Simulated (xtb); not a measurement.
C3H5FOSi, SMILES C([Si@H](C#C)O)F. All values are semi-empirical tight-binding results from xtb (GFN2-xTB unless named), good for trends rather than for accurate numbers. Geometry optimised at GFN2-xTB. The structure was generated by enumeration; whether it is a known compound was not checked. One conformer was computed; it need not be the lowest.

Question: Estimate the properties. (Estimate from the structure and the level; the computed values follow.)

Answer: 
The orbital gap is 5.08 eV and the dipole moment is 3.38 D. The zero-point energy comes out as 43.6 kcal/mol. The G − E(el) at 298.15 K (modified RRHO) is 23.0 kcal/mol and the static polarisability (D4 model) comes out as 67.6 bohr³. The solvation energy, GFN2-xTB/ALPB(water) comes out as -7.2 kcal/mol and the solvation energy, GFN2-xTB/ALPB(dmso) is -10.6 kcal/mol.
